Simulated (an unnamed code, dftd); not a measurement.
System: C4H8, charge 0, singlet. C4H8 (but-1-ene, SMILES C(CC)=C).
B3LYP-D3(BJ)/def2-TZVP minimum from the unnamed code:
```
C
H 1 1.0930
H 1 1.0958 2 106.70
C 1 1.4976 2 109.53 3 -117.97
C 4 1.3267 1 125.34 2 -3.17
H 5 1.0825 4 121.76 1 -179.40
H 5 1.0846 6 116.82 4 179.85
H 4 1.0881 5 118.95 6 -0.39
C 1 1.5323 2 110.02 3 117.85
H 9 1.0914 1 110.81 2 60.95
H 9 1.0914 10 108.23 1 122.00
H 9 1.0923 10 107.72 11 116.35
```
Charge 0, spin multiplicity 1.

Quantity: enthalpy of formation at 298 K (by atomisation, with harmonic B3LYP-D3(BJ) thermal terms and the atoms' measured values of the G2/97 table; no spin-orbit terms), in kcal/mol. UHF or UKS for unpaired electrons; spin-orbit terms are left out. Correlated methods leave the cores frozen. Rows without X2C or -DK are non-relativistic. CBS(X,Y): correlation extrapolated as X^-3, Hartree-Fock from the larger set. A bracket is a step between two methods taken in the basis named. The functionals are non-relativistic, so their misses hold any scalar relativity. '+ core + X2C': CCSD(T) terms for core correlation (cc-pwCVTZ) and scalar relativity (cc-pVTZ-DK). For partners of very few electrons the exact lower level stands in for a higher one.

Measured: -0.0 kcal/mol, -0.0 kJ/mol (Active Thermochemical Tables 1.112 (ions: stationary electron), as tabulated in the package chemicals); atomic spin-orbit terms, which the calculations lack, would raise the computed values.

| level | program | enthalpy of formation at 298 K (kcal/mol) | error against that value |
|---|---|---|---|
| PBE-D4/def2-TZVPD | unnamed code + dftd4 | -19.2 | -19.2 |
| PBE0-D3(BJ)/def2-TZVPD | unnamed code + dftd3 | -5.8 | -5.8 |
| CAM-B3LYP-D4/def2-TZVPD | unnamed code + dftd4 | -3.0 | -3.0 |
| MP2/CBS(cc-pVTZ,cc-pVQZ) | unnamed code | -7.8 | -7.8 |
| CCSDT(Q)/cc-pVDZ | unnamed code | 76.8 | 76.8 |
| CCSD(T)/CBS(cc-pVTZ,cc-pVQZ) + [CCSDT(Q) - CCSD(T)]/cc-pVDZ + core + X2C | unnamed code | -1.3 | -1.3 |
